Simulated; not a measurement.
# Calibrating r2SCAN0-D4/def2-TZVPP on O-containing radicals

The atomisation energy (no zero-point term) in kJ/mol of 6 O-containing radicals: x at r2SCAN0-D4/def2-TZVPP, y at CCSD(T)/CBS estimate. Shapes, held fixed at every level: PBE0-D4/def2-TZVP. Flexible molecules stand in one conformer, not always the lowest. Programs: an electronic-structure code.

```
                      molecule  x (kJ/mol)  y (kJ/mol)
                SiH(OH)2(SiH2)        2975        3034
                 SiH(CH3)(OH)O        3260        3304
CH7OSi2 (SMILES CO[SiH][SiH3])        3569        3601
C2H6AlO (SMILES C[O][Al][CH3])        3582           ?
     C3H6O (SMILES C[C](C)[O])        3751        3744
     C2H7OSi (SMILES CC[SiH]O)        3995        4028
```

Q: Fit y = c + s·x to the known rows and predict y for C2H6AlO.

A: 
1. Means of the 5 rows: x = 3510.00, y = 3542.2.
2. Σ(Δx)² = 645512, Σ(Δx·Δy) = 619153, so the slope is 619153/645512 = 0.95917.
3. Intercept: 3542.2 − (0.95917) × 3510.00 = 175.5. The largest residual of the fit is 29.
4. C2H6AlO: 175.5 + 0.95917 × 3582 = 3611 kJ/mol.

CCSD(T)/CBS estimate gives 3610 kJ/mol, so the prediction is off by +1 kJ/mol, within the largest residual. Uncorrected, r2SCAN0-D4/def2-TZVPP misses C2H6AlO by -28 kJ/mol, and the other rows by 35 on average. The line removes about 95 % of this miss, partly by chance. Left out in turn, the other rows are missed by 22 kJ/mol on average. Open shells run unrestricted. The CBS estimate extrapolates MP2 from def2-TZVPP and def2-QZVPP and adds CCSD(T) − MP2 in the triple-zeta set, cores frozen.

Cost: 18 timed runs behind this (inputs of 9 to 11 atoms) needed 3 s to 4.8 min of wall time each (median 16 s), on 2 to 4 threads of various AMD EPYC and Intel Xeon processors (where recorded), plus one NVIDIA H100 GPU for 2 of the runs. Some hosts and some GPUs were shared, and the program was a development build.
